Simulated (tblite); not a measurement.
Species: C₅H₁₀BNSi.
Bonds: C1–B2, B2–C3, B2–Si4, Si4–C5, C5–N6 (triple), Si4–C7, C7–C8, Si4–C8. Hydrogens: H9, H10, H11 on C1; H12, H13, H14 on C3; H15, H16 on C7; H17, H18 on C8.

Computed with GFN2-xTB (tblite), gas phase: L-BFGS steps from a force-field or distance-geometry start until the largest atomic force falls under 0.01 eV/Å.

Geometry at step 27:
```
atom  x, y, z in Å
C1      1.8723    1.2988    0.6083
B2      1.1101    0.1786   -0.1926
C3      1.9474   -1.0520   -0.7009
Si4    -0.8217    0.1312   -0.3897
C5     -1.5911    0.3286   -2.0790
N6     -2.0483    0.5226   -3.1135
C7     -1.9026   -1.0335    0.6514
C8     -2.1361    0.4571    0.9301
H9      2.9306    1.0871    0.7599
H10     1.7973    2.2704    0.1178
H11     1.4207    1.4459    1.5898
H12     2.3706   -1.5475    0.1773
H13     2.7978   -0.7642   -1.3207
H14     1.3722   -1.7986   -1.2431
H15    -1.4645   -1.6119    1.4556
H16    -2.7214   -1.5653    0.1894
H17    -3.0971    0.8508    0.6373
H18    -1.8449    0.8082    1.9107
```

Question: Give the atomic forces at this geometry.

Answer: 
```
atom  Fx (eV/Å)  Fy (eV/Å)  Fz (eV/Å)
  C1     -0.022      0.010      0.024
  B2      0.126     -0.064      0.071
  C3     -0.013     -0.039     -0.019
 Si4      0.150      0.026     -0.068
  C5     -0.056      0.040      0.112
  N6      0.021     -0.042     -0.050
  C7     -0.090      0.072      0.029
  C8     -0.048     -0.067      0.008
  H9     -0.041      0.054     -0.017
 H10     -0.007     -0.024     -0.032
 H11     -0.005      0.013      0.034
 H12      0.053     -0.003     -0.082
 H13     -0.015     -0.012      0.064
 H14      0.055     -0.028     -0.071
 H15      0.004      0.084     -0.038
 H16     -0.045      0.026      0.016
 H17     -0.076     -0.031      0.037
 H18      0.009     -0.013     -0.017
```

The largest, 0.17 eV/Å, acts on Si4; the rms over all components is 0.053 eV/Å. The forces sum to zero within rounding, as they must for an isolated molecule in no field.

Question: Give the force on Si4 in Eh/bohr and in nN.

Answer: 0.167 eV/Å ÷ 51.422 = 0.00324 Eh/bohr, and 0.167 eV/Å × 1.602 = 0.27 nN.

Question: How far is this geometry from the end of the optimisation?

Answer: 0.203 eV above it, and 1.097 Å rms away after alignment. The bonds farthest from their final lengths, with half the difference of the two atoms' forces along the bond (positive lengthens):

| bond | now (Å) | final (Å) | force along bond (eV/Å) |
| --- | --- | --- | --- |
| C7–C8 | 1.534 | 1.505 | -0.07 |
| Si4–C8 | 1.891 | 1.915 | +0.09 |
| B2–Si4 | 1.942 | 1.921 | -0.01 |
| Si4–C7 | 1.900 | 1.915 | +0.08 |
| B2–C3 | 1.573 | 1.577 | -0.03 |
| C1–B2 | 1.574 | 1.577 | -0.02 |

The angle farthest from its final value is B2–C1–H11, 110.7° against 115.1°.

Of the 4 listed bonds off by 0.010 Å or more, this force points towards the final length in 4.

What follows is the cost of the whole relaxation. The run took 2.0 s wall on one thread of an Arm Neoverse N1 (shared host).
